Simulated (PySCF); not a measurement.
HTe, charge +1, singlet, at a GFN2-xTB geometry (a state made from the parent by changing its charge) (all electrons, no relativity); HF/3-21G in PySCF.

The PySCF input:
```python
from pyscf import gto, scf

mol = gto.M(
    atom='''
Te   -0.00000000   -0.00000000   -0.03170929
H     0.00000000    0.00000000    1.64888305
''',
    basis='3-21g',
    charge=1,
    verbose=5,
)

mf = scf.RHF(mol)
mf.kernel()
mf.analyze()
```

Output, abridged:

```
PySCF version 2.14.0

[INPUT] verbose = 5
[INPUT] max_memory = 4000
[INPUT] num. atoms = 2
[INPUT] num. electrons = 52
[INPUT] charge = 1
[INPUT] spin (= nelec alpha-beta = 2S) = 0
[INPUT] symmetry False subgroup None
[INPUT] Mole.unit = angstrom
[INPUT] Symbol           X                Y                Z      unit          X                Y                Z       unit  Magmom
[...]
[INPUT] ---------------- BASIS SET ----------------
[INPUT] l, kappa, [nprim/nctr], expnt,             c_1 c_2 ...
[INPUT] Te
[...]
                                2088.8798         0.366963
                                459.39319         0.690794
[...]
                                135.36            0.082252
                                44.00048          0.970601
[...]
                                25.82039          0.05183
                                7.809583          1.087622
[...]
                                3.043932          0.46947
                                1.199253          0.829811
[...]
                                0.278088          1.281968
[...]
                                135.36            0.6149
                                44.00048          0.389516
[...]
                                25.82039          0.539188
                                7.809583          0.652285
[...]
                                3.043932          0.522123
                                1.199253          0.532661
[...]
                                0.278088          0.987102
[...]
                                34.015217         0.483556
                                10.869138         0.588386
[...]
                                2.058066          0.579776
                                0.73283           0.340558
[INPUT] H
[...]
                                0.824547          0.904691
[...]
nuclear repulsion = 16.3735215928927
number of shells = 15
number of NR pGTOs = 84
number of NR cGTOs = 33
basis = 3-21g
ecp = {}

******** <class 'pyscf.scf.hf.RHF'> ********
method = RHF
initial guess = minao
damping factor = 0
level_shift factor = 0
DIIS = <class 'pyscf.scf.diis.CDIIS'>
diis_start_cycle = 1
diis_space = 8
diis_damp = 0
SCF conv_tol = 1e-09
SCF conv_tol_grad = None
SCF max_cycles = 50
direct_scf = True
direct_scf_tol = 1e-13
Set gradient conv threshold to 3.16228e-05
Initial guess from minao.
E1 = -9074.358977973068  E2 = 2490.96891318243  Ecoul = 2658.9120020455675  Exc = -167.94308886313775
init E= -6567.01654319775
[...]
converged SCF energy = -6582.90552369462
Total Energy =                       -6582.905523694617841
[...]
0 Te 3dxz       -0.00000  -0.00000   0.00000  -0.00000  -0.00000
0 Te 3dx2-y2    -0.00000  -0.00000   0.00000  -0.00001  -0.00000
0 Te 4dxy        0.00000   0.00000  -0.00011  -0.00085  -0.00029
0 Te 4dyz       -0.00019  -0.00209  -0.00000  -0.00000  -0.00000
0 Te 4dz^2      -0.00000   0.00000  -0.01301   0.00405  -0.00193
0 Te 4dxz       -0.00214   0.00018   0.00000   0.00000   0.00000
0 Te 4dx2-y2     0.00000  -0.00000  -0.00062  -0.00478  -0.00161
1 H 1s           0.00000   0.00000   0.68101   0.11507  -0.12481
1 H 2s          -0.00000   0.00000   0.23011   0.10316  -0.09936
               #31       #32       #33
0 Te 1s          0.00000   0.00000   0.00017
0 Te 2s         -0.00000  -0.00000  -0.00023
0 Te 3s          0.00000   0.00000   0.00066
0 Te 4s         -0.00000  -0.00000  -0.00062
0 Te 5s         -0.00000   0.00000   0.07973
0 Te 6s         -0.00000  -0.00000  -0.04580
0 Te 2px         0.00021  -0.00221  -0.00000
0 Te 2py        -0.00240  -0.00020   0.00000
0 Te 2pz         0.00000   0.00000  -0.00079
0 Te 3px        -0.00060   0.00621   0.00000
0 Te 3py         0.00682   0.00055  -0.00000
0 Te 3pz        -0.00000  -0.00000   0.00124
0 Te 4px         0.00159  -0.01369  -0.00000
0 Te 4py        -0.01795  -0.00121   0.00000
0 Te 4pz         0.00000   0.00000  -0.00180
0 Te 5px        -0.00311  -0.04437   0.00000
0 Te 5py         0.03516  -0.00393  -0.00000
0 Te 5pz        -0.00000   0.00000   0.16249
0 Te 6px         0.08808  -0.99500  -0.00000
0 Te 6py        -0.99530  -0.08805   0.00000
0 Te 6pz         0.00000   0.00000  -0.09619
0 Te 3dxy       -0.00000  -0.00000   0.00000
0 Te 3dyz        0.00000   0.00000   0.00000
0 Te 3dz^2      -0.00000   0.00000   0.00160
0 Te 3dxz       -0.00000   0.00000   0.00000
0 Te 3dx2-y2    -0.00000   0.00000   0.00000
0 Te 4dxy        0.00000   0.00000   0.00005
0 Te 4dyz       -0.00189  -0.00015   0.00000
0 Te 4dz^2       0.00000  -0.00000   0.00385
0 Te 4dxz        0.00017  -0.00166  -0.00000
0 Te 4dx2-y2     0.00000  -0.00000   0.00028
1 H 1s           0.00000  -0.00000  -0.17350
1 H 2s           0.00000  -0.00000   0.96217
 ** Mulliken pop on meta-lowdin orthogonal AOs  **
 ** Mulliken pop  **
[...]
 ** Mulliken atomic charges  **
charge of    0Te =      0.95617
charge of    1H =      0.04383

WARN: System has nonzero charge 1; the dipole moment is origin-dependent.
Location of origin: [0. 0. 0.]

Dipole moment(X, Y, Z, Debye):  0.00000, -0.00000,  1.04247
```
